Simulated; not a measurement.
Input (B3LYP-D3(BJ)/def2-TZVP):

Input:
```yaml
crystal:
  periodic: [false, false, false]
  atoms:
    - {symbol: Sn, position_ang: [-0.22995553, -0.07859074, 0.40460380]}
    - {symbol: F, position_ang: [1.95340020, 0.06232038, 0.95265636]}
    - {symbol: F, position_ang: [-0.66796156, -1.82482546, -0.95353740]}
    - {symbol: F, position_ang: [-1.04993510, 1.86756200, -0.39476465]}
basis:
  gaussian:
    orbitals: def2-TZVP
hamiltonian:
  xc: b3lyp
  dispersion: d3bj
total_charge: -1
relax: {f_tol: 0.002, max_steps: 150}
```

Output:

```
Functional definition: B3LYP
integrals: 0.05 GiB planned
900 factors; their error is unknown
mean field: 0.45 GiB planned
mean field evaluation 1: about -13991.5700 eV, gradient 2.1e1 eV
mean field evaluation 2: about -13988.4626 eV, gradient 5.1e1 eV
mean field evaluation 4: about -13992.5015 eV, gradient 1.7e0 eV
mean field evaluation 8: about -13992.5049 eV, gradient 8.7e-2 eV
mean field evaluation 16: about -13992.6039 eV, gradient 8.1e-5 eV
mean field -13992.60390972 eV, -514.2187091546 hartree, gradient 8.1e-5 eV, S^2 0.000000; 0 other end points of the search recorded, 0 dependent functions left out
the calculation of the forces begins
reference -13992.60415485 eV, -514.2187181630 hartree; 25, 25 occupied and 118, 118 virtual orbitals, 900 factors
relax step   1: F+E_penalty+E_count = -13992.69037118 eV  Δ(F+E_penalty+E_count) = +0.000e0 eV  max|allowed force component| = 1.426e0 eV/Å  Δτ_max = 0.0000 Å  (26 SCF iters, accepted)
these checks for a lower state are left out or cut short: starts, cluster_reference, orbital_swaps, neighbouring_geometries, increment
integrals: 0.05 GiB planned
900 factors; their error is unknown
mean field: 0.47 GiB planned
mean field -13993.31130789 eV, -514.2447055578 hartree, gradient 2.2e-5 eV, S^2 0.000000; 0 other end points of the search recorded, 0 dependent functions left out
the calculation of the forces begins
reference -13993.31155075 eV, -514.2447144827 hartree; 25, 25 occupied and 118, 118 virtual orbitals, 900 factors
relax step   2: F+E_penalty+E_count = -13993.40021406 eV  Δ(F+E_penalty+E_count) = -7.098e-1 eV  max|allowed force component| = 7.125e-1 eV/Å  Δτ_max = 0.1948 Å  (35 SCF iters, accepted)
these checks for a lower state are left out or cut short: starts, cluster_reference, orbital_swaps, neighbouring_geometries, increment
integrals: 0.05 GiB planned
900 factors; their error is unknown
mean field: 0.48 GiB planned
mean field evaluation 32: about -13993.6369 eV, gradient 1.8e-5 eV
mean field -13993.63685645 eV, -514.2566692467 hartree, gradient 1.8e-5 eV, S^2 0.000000; 0 other end points of the search recorded, 0 dependent functions left out
the calculation of the forces begins
reference -13993.63709530 eV, -514.2566780244 hartree; 25, 25 occupied and 118, 118 virtual orbitals, 900 factors
relax step   3: F+E_penalty+E_count = -13993.72868118 eV  Δ(F+E_penalty+E_count) = -3.285e-1 eV  max|allowed force component| = 8.064e-1 eV/Å  Δτ_max = 0.1942 Å  (35 SCF iters, accepted)
these checks for a lower state are left out or cut short: starts, cluster_reference, orbital_swaps, neighbouring_geometries, increment
integrals: 0.05 GiB planned
900 factors; their error is unknown
mean field: 0.49 GiB planned
mean field -13993.72121891 eV, -514.2597695099 hartree, gradient 1.7e-5 eV, S^2 0.000000; 0 other end points of the search recorded, 0 dependent functions left out
the calculation of the forces begins
reference -13993.72145500 eV, -514.2597781862 hartree; 25, 25 occupied and 118, 118 virtual orbitals, 900 factors
relax step   4: F+E_penalty+E_count = -13993.81669702 eV  Δ(F+E_penalty+E_count) = -8.802e-2 eV  max|allowed force component| = 3.726e-1 eV/Å  Δτ_max = 0.1663 Å  (35 SCF iters, accepted)
these checks for a lower state are left out or cut short: starts, cluster_reference, orbital_swaps, neighbouring_geometries, increment
integrals: 0.05 GiB planned
900 factors; their error is unknown
mean field: 0.49 GiB planned
mean field -13993.74679425 eV, -514.2607093863 hartree, gradient 1.2e-5 eV, S^2 0.000000; 0 other end points of the search recorded, 0 dependent functions left out
the calculation of the forces begins
reference -13993.74703169 eV, -514.2607181123 hartree; 25, 25 occupied and 118, 118 virtual orbitals, 900 factors
relax step   5: F+E_penalty+E_count = -13993.84095005 eV  Δ(F+E_penalty+E_count) = -2.425e-2 eV  max|allowed force component| = 5.448e-2 eV/Å  Δτ_max = 0.0618 Å  (31 SCF iters, accepted)
these checks for a lower state are left out or cut short: starts, cluster_reference, orbital_swaps, neighbouring_geometries, increment
integrals: 0.05 GiB planned
900 factors; their error is unknown
mean field: 0.49 GiB planned
mean field -13993.74711093 eV, -514.2607210241 hartree, gradient 1.7e-5 eV, S^2 0.000000; 0 other end points of the search recorded, 0 dependent functions left out
the calculation of the forces begins
reference -13993.74734824 eV, -514.2607297451 hartree; 25, 25 occupied and 118, 118 virtual orbitals, 900 factors
relax step   6: F+E_penalty+E_count = -13993.84143117 eV  Δ(F+E_penalty+E_count) = -4.811e-4 eV  max|allowed force component| = 9.457e-4 eV/Å  Δτ_max = 0.0075 Å  (31 SCF iters, accepted)
integrals: 0.05 GiB planned
900 factors; their error is unknown
mean field: 0.49 GiB planned
mean field evaluation 64: about -13993.7471 eV, gradient 8.8e-3 eV
mean field -13993.74711093 eV, -514.2607210241 hartree, gradient 3.1e-5 eV, S^2 0.000000; 1 other end points of the search recorded, 0 dependent functions left out
the calculation of the forces begins
reference -13993.74734824 eV, -514.2607297450 hartree; 25, 25 occupied and 118, 118 virtual orbitals, 900 factors
Total energy: -13993.84166848 eV, -514.2641959501 hartree
Atom 0 at    -0.385158    -0.134971     0.673885 Å, force     0.000176    -0.000036     0.000946 eV/Å
Atom 1 at     1.620196     0.076478     0.640463 Å, force     0.000033    -0.000014     0.000031 eV/Å
Atom 2 at    -0.463803    -1.424186    -0.875002 Å, force    -0.000052    -0.000462    -0.000596 eV/Å
Atom 3 at    -0.765687     1.509146    -0.430388 Å, force    -0.000158     0.000512    -0.000380 eV/Å
Dipole moment:    -0.370954    -0.135881     0.644541 e Å
```

It need not be the lowest isomer of its formula. Whether it binds its extra electron was not tested at this geometry.
